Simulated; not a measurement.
Rb, configuration [Kr] 5s1. Method: scalar-relativistic Kohn-Sham, LDA (Slater exchange, Perdew-Wang correlation), spin-polarised, spherical densities, point nucleus; open shells are filled with parallel spins first (spin-orbit coupling, left out, can overturn this in heavy ions); computed with a radial shooting solver on a logarithmic mesh with Libxc functionals.

X-ray form factor f0, the Fourier transform of the density (f0(0) = 37):

sin(theta)/lambda (1/angstrom)  f0 (electrons)
0.05                                    36.009
0.1                                     33.952
0.15                                    31.680
0.2                                     29.366
0.25                                    27.156
0.3                                     25.169
0.4                                     21.923
0.5                                     19.353
0.6                                     17.121
0.8                                     13.249
1                                       10.276
1.25                                     7.894
1.5                                      6.568
2                                        5.186

Run time: the run behind this took 0.17 s of wall time on one thread (processor not recorded).
